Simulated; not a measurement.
An input meant for Cd₅CuS₄I₄ (charge 0, quartet).

```yaml
crystal:
  periodic: [false, false, false]
  atoms:
    - {symbol: Cu, position_ang: [0.321215, -2.092064, 0.539708]}
    - {symbol: Cd, position_ang: [0.454256, -0.586992, -2.405604]}
    - {symbol: Cd, position_ang: [-1.836551, 0.728147, 0.658599]}
    - {symbol: Cd, position_ang: [-0.261937, -0.454152, 3.113798]}
    - {symbol: Cd, position_ang: [0.398113, 2.506465, -0.692536]}
    - {symbol: Cd, position_ang: [2.045420, 0.132445, 0.845365]}
    - {symbol: S, position_ang: [-1.381361, -1.342717, -0.690287]}
    - {symbol: S, position_ang: [1.647805, -1.849467, 2.372064]}
    - {symbol: S, position_ang: [2.278157, 1.113960, -1.420409]}
    - {symbol: S, position_ang: [0.242856, 1.822515, 1.884204]}
    - {symbol: I, position_ang: [1.690508, -3.082892, -1.480702]}
    - {symbol: I, position_ang: [-0.276060, 0.326362, -4.834856]}
    - {symbol: I, position_ang: [-3.026654, -0.255121, 3.201415]}
    - {symbol: I, position_ang: [-2.295787, 3.033513, -1.090760]}
basis:
  gaussian: {orbitals: def2-SVPD, fitting: {mean_field: def2-universal-jkfit}}
magnetization: {spin_polarized: true, initial_magnetization: 3}
hamiltonian: {xc: {name: B3LYP-D3}, dispersion: d3bjatm}
scf: {omitted_lower_state_checks: [starts]}
output: {forces: true}
```

```sh
$ dft run in.yaml --threads 2 --pin off --events-out ev --progress --plain --max-ram 32768MiB --backend cuda --devices 0, --max-vram 18GiB
```

It prints (some lines left out):

```
Error: YAML parse error: error: line 21 column 19: hamiltonian.xc: no functional is named "B3LYP-D3"; the names, which are not case-sensitive, are SVWN5, SPW92, PBE, PBE0, PBEsol, revPBE, revPBE0, RPBE, rPW86-PBE, HSE06, wPBEh, LC-wPBE, HISS, HF, BLYP, B3LYP, B3LYP5, BHLYP, CAM-B3LYP, r2SCAN, r2SCANh, r2SCAN0, r2SCAN50, B97, wB97, wB97X, wB97X-V, B97M-V, wB97M-V, B2PLYP, B2GP-PLYP, PBE0-DH, PBE-QIDH
19 |   gaussian: {orbitals: def2-SVPD, fitting: {mean_field: def2-universal-jkfit}}
20 | magnetization: {spin_polarized: true, initial_magnetization: 3}
21 | hamiltonian: {xc: {name: B3LYP-D3}, dispersion: d3bjatm}
22 | scf: {omitted_lower_state_checks: [starts]}
23 | output: {forces: true}
```

In this input the method's name isn't one that the program takes here. The program refused the input.

Cost: the calculation behind this (14 atoms in its input) lasted 0.05 s of wall time on one NVIDIA H100 GPU, with 2 threads of AMD EPYC 7R13. The host and GPU were shared, and the program was a development build.
